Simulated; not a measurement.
Isolated molecules relaxed with PBE0-D4/def2-TZVP; ΔE leaves out vibrations. CCSD(T)/CBS is the MP2 limit (def2-TZVPP, def2-QZVPP) plus CCSD(T) − MP2 in def2-TZVPP, frozen cores. Functionals use def2-TZVPP. Elements past krypton have def2 core potentials. For I, Se outer-core shells are correlated without core-valence functions, which leaves a few kJ/mol of doubt a bond. Scalar relativity is left out up to krypton. One conformer a species, not always the lowest.

`B[Se][SiH2]Cl` + `CC(C)I` → `B[Se][SiH2]C` + `CC(Cl)I`  (formal exchange of groups at the Si–Cl bond)

```
             level  ΔE (kcal/mol)  difference from CCSD(T)/CBS
            PBE-D4           27.8                         -2.4
           PBE0-D4           29.5                         -0.7
           ωB97X-V           29.8                         -0.4
           ωB97M-V           29.9                         -0.3
            B2PLYP           30.0                         -0.2
            r2SCAN           29.6                         -0.6
     HF/def2-TZVPP           33.5                          3.3
CCSD(T)/def2-TZVPP           30.1                         -0.1
SCS-MP2/def2-QZVPP           30.7                          0.5
    CCSD/CBS(def2)           30.8                          0.6
       CCSD(T)/CBS           30.2                            0
```

Largest T1 diagnostic among the species: 0.012.

From PBE to PBE0 (25 % exact exchange), in def2-TZVPP and without D4, ΔE moves by +1.7 kcal/mol. In def2-TZVPP, CCSD(T) changes the Hartree–Fock value by −3.4 kcal/mol (the triples alone add −0.6 kcal/mol) and MP2 changes it by −2.7 kcal/mol.

CCSD(T)/CBS has its own doubt, a few kJ/mol and more with outer-core shells, so smaller differences from it don't rank the levels.

Wall times of runs on species here (8 to 11 atoms): PBE-D4/def2-TZVPP single point (4 runs), 2 to 2.8 s each; wB97X-V/def2-TZVPP single point (4 runs), 6.5 to 8.5 s each; B97M-V/def2-TZVPP single point (2 runs), 7.5 to 8 s each; MP2/def2-QZVPP single point (4 runs), 14 to 26 s each; PBE0-D4/def2-TZVP relaxation (4 runs), 19 to 51 s each; CCSD(T)/def2-TZVPP single point (4 runs), 98 s to 2.8 min each. They ran on 4 threads of Arm Neoverse V1 or Arm Neoverse V2 (where recorded). Some hosts were shared, so the times are rough. The program was a development build.
